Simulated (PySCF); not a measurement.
# Ionisation energy of Am⁸⁴⁺ by level of theory

Am⁸⁴⁺ [Ne] 3s1 (2S) → Am⁸⁵⁺ [Ne] (1S), as a difference of total energies. Calculation: PySCF 2.14, in an uncontracted even-tempered set (16 s from 32 bohr⁻², ratio 2.5; 13 p from 41 bohr⁻², ratio 2.5; 4 d from 150 bohr⁻², ratio 2.7; 4 f from 220 bohr⁻², ratio 2.7); the spin-free X2C one-electron Hamiltonian (Gaussian nucleus). Correlated levels: outer shells: 1s2 frozen; virtual orbitals above 40 to 60 times the deepest correlated orbital energy dropped. The calculations carry no spin-orbit coupling.

```json
{"method": "UHF", "ionisation energy (eV)": "13207.9"}
{"method": "MP2 (outer shells)", "ionisation energy (eV)": "13208.8"}
{"method": "SCS-MP2 (outer shells)", "ionisation energy (eV)": "13208.7"}
{"method": "CCSD (outer shells)", "ionisation energy (eV)": "13208.8"}
{"method": "CCSD(T) (outer shells)", "ionisation energy (eV)": "13208.8"}
```

Breit and QED terms and the two-electron picture change are absent.

For comparison: 13190 ± 200 eV (theoretical estimate listed by NIST; NIST Atomic Spectra Database, ionization energies).
